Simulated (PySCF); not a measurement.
PySCF was given this input:
```python
from pyscf import gto, scf, mcscf
import numpy

mol = gto.M(
    atom='''
C     2.28495574    0.29356386   -0.31870923
C     1.27390455   -0.39555219    0.51062439
C    -0.07607375   -0.69959336    0.00022314
C    -1.05955953    0.48467817    0.20203716
O    -2.36879394    0.17235047   -0.19749521
H     2.11445833    0.11008809   -1.37835200
H     2.26222377    1.38042338   -0.16228204
H     3.29176202   -0.03581254   -0.05890168
H     1.44872121   -0.46754721    1.57074274
H    -0.03692275   -0.92341275   -1.07104557
H    -0.50185075   -1.56070959    0.52226773
H    -0.68320346    1.36257618   -0.34173807
H    -1.12478930    0.73264420    1.26318285
H    -2.35940944   -0.07563256   -1.12896502
''',
    basis='sto-3g',
    spin=1,
    verbose=4,
)

mf = scf.ROHF(mol)
mf.kernel()
mc = mcscf.CASSCF(mf, 4, 3)
mc.kernel()
occ = numpy.linalg.eigvalsh(mc.fcisolver.make_rdm1(mc.ci, mc.ncas, mc.nelecas))[::-1]
ss = mc.fcisolver.spin_square(mc.ci, mc.ncas, mc.nelecas)[0]
print('natural occupations', occ.round(4), ' <S^2>', round(ss, 4))
```

Q: Predict the SCF-reference dipole moment from CASSCF(3,4)/STO-3G in PySCF.

A: 1.47 D

Q: What is the computed total energy (CASSCF(3,4)/STO-3G)?

A: -228.6663 Eh

Q: What is the computed nuclear repulsion energy (CASSCF(3,4)/STO-3G)?

A: 177.8468 Eh

Q: What is the computed SCF-reference Mulliken (on the basis functions themselves) charges in atom order (CASSCF(3,4)/STO-3G)?

A: C1 -0.19, C2 -0.03, C3 -0.12, C4 0.02, O5 -0.31, H6 0.06, H7 0.06, H8 0.06, H9 0.05, H10 0.05, H11 0.06, H12 0.04, H13 0.06, H14 0.18

Q: Estimate the number of basis functions that CASSCF(3,4)/STO-3G returns for this input.

A: 34

These values belong to the state on which the SCF converged, which isn't shown to be the lowest.
